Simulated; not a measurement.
Species: Cr I. Configuration: [Ar] 3d5 4s0.75 4d0.25 (fractional occupations, a model configuration). Method: Dirac Kohn-Sham, PBE, spin-unpolarised, spherical densities, point nucleus; open shells fill j = l - 1/2 first; computed with a radial shooting solver on a logarithmic mesh with Libxc functionals.

X-ray form factor f0, the Fourier transform of the density (f0(0) = 24):

sin(theta)/lambda (1/angstrom)  f0 (electrons)
0.05                                    23.150
0.1                                     21.694
0.15                                    19.942
0.2                                     18.183
0.25                                    16.505
0.3                                     14.940
0.4                                     12.249
0.5                                     10.216
0.6                                      8.786
0.8                                      7.124
1                                        6.166
1.25                                     5.169
1.5                                      4.222
2                                        2.730

The calculation behind this took 0.9 s of wall time on one thread (processor not recorded).
